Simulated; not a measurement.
Q: Coherent X-ray form factor from a spherical all-electron density. All-electron calculation, Dirac Kohn-Sham, BLYP, spin-unpolarised, spherical densities, point nucleus. Program: a radial shooting solver on a logarithmic mesh with Libxc functionals.

sin(theta)/lambda (1/angstrom),f0 (electrons)
0.05,101.360
0.1,97.584
0.15,93.100
0.2,88.398
0.25,83.616
0.3,78.882
0.4,70.078
0.5,62.610
0.6,56.482
0.8,47.238
1,40.580
1.25,34.315
1.5,29.300
2,21.534

The species is in the configuration that NIST lists as its ground one. Which atom or ion scatters so?

A: Neutral lawrencium, [Rn] 5f14 7s2 7p1. Extrapolating in s^2 from the first two rows gives f0(0) = 102.6, near the electron count 103; among species with that count, the fall with angle is slower the higher Z, and the table is that of Z = 103; from so few rows the species is fixed only to a neighbour or two.

Cost: the calculation behind this took 0.33 s (wall time) on one thread (processor not recorded).
